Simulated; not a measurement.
Input (B3LYP-D3(BJ)/def2-TZVP):

Input:
```yaml
crystal:
  periodic: [false, false, false]
  atoms:
    - {symbol: Re, position_ang: [0.28776271, -0.11655727, -0.14357179]}
    - {symbol: O, position_ang: [1.68084080, -0.70636617, -0.82377604]}
    - {symbol: Cl, position_ang: [0.35028520, 0.91269854, 1.80155296]}
    - {symbol: Cl, position_ang: [-0.91058156, 1.39847602, -1.19972064]}
    - {symbol: Cl, position_ang: [-1.37668507, -1.47560006, 0.33530276]}
basis:
  gaussian:
    orbitals: def2-TZVP
hamiltonian:
  xc: b3lyp
  dispersion: d3bj
magnetization: {spin_polarized: true, initial_magnetization: 2}
relax: {f_tol: 0.002, max_steps: 150}
```

Output:

```
Functional definition: B3LYP
integrals: 0.13 GiB planned
1317 factors; their error is unknown
mean field: 1.80 GiB planned
mean field evaluation 1: about -41745.8514 eV, gradient 4.7e1 eV
mean field evaluation 2: about -41623.6853 eV, gradient 1.7e2 eV
mean field evaluation 4: about -41753.1162 eV, gradient 6.6e0 eV
mean field evaluation 8: about -41753.2695 eV, gradient 2.1e-1 eV
mean field evaluation 16: about -41753.3663 eV, gradient 1.4e-3 eV
mean field -41753.36634787 eV, -1534.4079118362 hartree, gradient 6.8e-5 eV, S^2 2.007616; 0 other end points of the search recorded, 0 dependent functions left out
the calculation of the forces begins
reference -41753.36661795 eV, -1534.4079217613 hartree; 38, 36 occupied and 144, 146 virtual orbitals, 1317 factors
relax step   1: F+E_penalty+E_count = -41753.80604105 eV  Δ(F+E_penalty+E_count) = +0.000e0 eV  max|allowed force component| = 1.598e0 eV/Å  Δτ_max = 0.0000 Å  (36 SCF iters, accepted)
these checks for a lower state are left out or cut short: starts, cluster_reference, orbital_swaps, neighbouring_geometries, increment
integrals: 0.13 GiB planned
1317 factors; their error is unknown
mean field: 1.79 GiB planned
mean field -41753.64566680 eV, -1534.4181766172 hartree, gradient 2.1e-5 eV, S^2 2.008478; 0 other end points of the search recorded, 0 dependent functions left out
the calculation of the forces begins
reference -41753.64594472 eV, -1534.4181868309 hartree; 38, 36 occupied and 144, 146 virtual orbitals, 1317 factors
relax step   2: F+E_penalty+E_count = -41754.05772534 eV  Δ(F+E_penalty+E_count) = -2.517e-1 eV  max|allowed force component| = 5.125e-1 eV/Å  Δτ_max = 0.1949 Å  (45 SCF iters, accepted)
these checks for a lower state are left out or cut short: starts, cluster_reference, orbital_swaps, neighbouring_geometries, increment
integrals: 0.13 GiB planned
1317 factors; their error is unknown
mean field: 1.79 GiB planned
mean field evaluation 32: about -41753.6695 eV, gradient 1.3e-1 eV
mean field -41753.66969629 eV, -1534.4190596847 hartree, gradient 1.3e-5 eV, S^2 2.007931; 0 other end points of the search recorded, 0 dependent functions left out
the calculation of the forces begins
reference -41753.66997277 eV, -1534.4190698455 hartree; 38, 36 occupied and 144, 146 virtual orbitals, 1317 factors
relax step   3: F+E_penalty+E_count = -41754.08740899 eV  Δ(F+E_penalty+E_count) = -2.968e-2 eV  max|allowed force component| = 1.085e-1 eV/Å  Δτ_max = 0.0292 Å  (42 SCF iters, accepted)
these checks for a lower state are left out or cut short: starts, cluster_reference, orbital_swaps, neighbouring_geometries, increment
integrals: 0.13 GiB planned
1317 factors; their error is unknown
mean field: 1.79 GiB planned
mean field -41753.66971342 eV, -1534.4190603144 hartree, gradient 1.4e-5 eV, S^2 2.007863; 0 other end points of the search recorded, 0 dependent functions left out
the calculation of the forces begins
reference -41753.66998982 eV, -1534.4190704719 hartree; 38, 36 occupied and 144, 146 virtual orbitals, 1317 factors
relax step   4: F+E_penalty+E_count = -41754.08773389 eV  Δ(F+E_penalty+E_count) = -3.249e-4 eV  max|allowed force component| = 2.588e-2 eV/Å  Δτ_max = 0.0039 Å  (41 SCF iters, accepted)
these checks for a lower state are left out or cut short: starts, cluster_reference, orbital_swaps, neighbouring_geometries, increment
integrals: 0.13 GiB planned
1317 factors; their error is unknown
mean field: 1.79 GiB planned
mean field -41753.66965607 eV, -1534.4190582068 hartree, gradient 2.4e-5 eV, S^2 2.007871; 0 other end points of the search recorded, 0 dependent functions left out
the calculation of the forces begins
reference -41753.66993245 eV, -1534.4190683636 hartree; 38, 36 occupied and 144, 146 virtual orbitals, 1317 factors
relax step   5: F+E_penalty+E_count = -41754.08774898 eV  Δ(F+E_penalty+E_count) = -1.509e-5 eV  max|allowed force component| = 1.470e-3 eV/Å  Δτ_max = 0.0012 Å  (41 SCF iters, accepted)
integrals: 0.13 GiB planned
1317 factors; their error is unknown
mean field: 1.79 GiB planned
mean field evaluation 64: about -41753.6697 eV, gradient 2.1e-2 eV
mean field -41753.66965607 eV, -1534.4190582068 hartree, gradient 2.4e-5 eV, S^2 2.007871; 1 other end points of the search recorded, 0 dependent functions left out
the calculation of the forces begins
reference -41753.66993245 eV, -1534.4190683636 hartree; 38, 36 occupied and 144, 146 virtual orbitals, 1317 factors
Total energy: -41754.08802536 eV, -1534.4344329946 hartree
Atom 0 at     0.197714    -0.078485    -0.099536 Å, force    -0.001390     0.000527     0.000795 eV/Å
Atom 1 at     1.609954    -0.676216    -0.789365 Å, force     0.001470    -0.000545    -0.000818 eV/Å
Atom 2 at     0.485419     0.941848     1.897485 Å, force    -0.000260    -0.000145    -0.000284 eV/Å
Atom 3 at    -0.878495     1.467479    -1.349953 Å, force     0.000076    -0.000244     0.000270 eV/Å
Atom 4 at    -1.382970    -1.641976     0.311156 Å, force     0.000105     0.000407     0.000037 eV/Å
Dipole moment:    -0.031636     0.013351     0.015416 e Å
```

The spin state was set by rule; other spins were not relaxed.
